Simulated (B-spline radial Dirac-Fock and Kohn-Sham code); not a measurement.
**How the binding energies of Es³⁺ add up**

System: Es³⁺, configuration 1s2 2s2 2p6 3s2 3p6 3d10 4s2 4p6 4d10 4f14 5s2 5p6 5d10 5f10 6s2 6p6, inside a Watson sphere of charge -3 and radius 1.6 Å (a model of the Madelung potential; inside it an electron's potential energy is raised by 27.0 eV); nuclear rms radius 5.8505 fm (A = 252).

The run's input, task.json:

```json
{"items": [{
  "Z": 99,
  "q": 3,
  "cfg": [[1, 0, 2], [2, 0, 2], [2, 1, 6], [3, 0, 2], [3, 1, 6], [3, 2, 10], [4, 0, 2], [4, 1, 6], [4, 2, 10], [4, 3, 14], [5, 0, 2], [5, 1, 6], [5, 2, 10], [5, 3, 10], [6, 0, 2], [6, 1, 6]],
  "A": 252,
  "rrms": 5.8505,
  "watson": [-3, 1.6],
  "do": ["binding"]
}]}
```

Command: `python xray_run.py task.json out`

The computed values come from an atomic code on a B-spline grid: multi-electron Dirac-Fock with separately optimised hole states, Breit and Lamb-shift corrections added in first order. No correlation. Energies are counted from the vacuum level.

All terms are in eV, carry their sign (relaxation lowers the binding energy) and add up to the binding energy; ⟨r⟩ is the mean radius of the orbital in the initial state.

```
subshell  −ε (Koopmans)  relaxation    Gaunt  retardation  self-energy  vacuum polarisation  binding energy  ⟨r⟩ (bohr)
      1s       139471.9     -113.03  -689.45        67.19      -463.37               129.65        138402.9       0.012
      2s        27009.3      -68.10   -87.40         7.01       -79.90                21.86         26802.7       0.050
   2p1/2        26089.5      -74.52  -146.27        12.98       -10.18                 3.38         25874.9       0.040
   2p3/2        20534.9      -66.80   -88.69        22.06        -7.47                -0.61         20393.4       0.052
      3s         7069.1      -39.61   -17.94         1.50       -18.79                 5.19          6999.4       0.131
   3p1/2         6648.5      -41.43   -29.69         2.10        -2.92                 0.89          6577.5       0.123
   3p3/2         5332.5      -37.15   -17.46         4.58        -2.06                -0.19          5280.2       0.143
   3d3/2         4682.0      -41.17   -13.19         1.34         1.09                -0.22          4629.9       0.123
   3d5/2         4429.0      -39.83    -9.32         1.46         0.47                -0.20          4381.5       0.129
      4s         1926.8      -19.64    -4.33         0.37        -5.15                 1.43          1899.5       0.284
   4p1/2         1731.4      -19.90    -7.24         0.48        -0.71                 0.24          1704.3       0.281
   4p3/2         1371.6      -17.63    -3.82         1.14        -0.49                -0.07          1350.8       0.318
   4d3/2         1063.9      -18.09    -2.31         0.19         0.33                -0.07          1043.9       0.312
   4d5/2          999.3      -17.45    -1.36         0.23         0.17                -0.06           980.8       0.323
   4f5/2          593.6      -18.70    -0.09        -0.11         0.31                -0.05           575.0       0.307
   4f7/2          576.0      -18.32     0.35        -0.10         0.24                -0.05           558.1       0.312
      5s          460.0       -8.55    -1.02         0.08        -1.35                 0.38           449.5       0.582
   5p1/2          377.8       -8.22    -1.66         0.10        -0.16                 0.06           367.9       0.601
   5p3/2          286.2       -6.86    -0.78         0.26        -0.10                -0.02           278.8       0.678
   5d3/2          163.4       -5.97    -0.32         0.02         0.09                -0.02           157.2       0.745
   5d5/2          149.4       -5.57    -0.12         0.03         0.06                -0.02           143.7       0.773
      5f          14.68       -3.12     0.14        -0.03         0.05                -0.01           11.72       1.096
      6s          71.57       -1.64    -0.19         0.01        -0.28                 0.08           69.54       1.284
   6p1/2          44.32       -1.40    -0.28         0.01        -0.03                 0.01           42.64       1.406
   6p3/2          28.04       -0.86    -0.10         0.04        -0.01                -0.01           27.10       1.648
```

For the deepest level, K (1s), the Breit terms make up -0.450 % of the binding energy, QED -0.241 % and orbital relaxation -0.082 %.

Spin-orbit splittings: 2p 5481.5 eV, 3p 1297.3 eV, 3d 248.3 eV, 4p 353.5 eV, 4d 63.13 eV, 4f 16.85 eV, 5p 89.14 eV, 5d 13.44 eV.
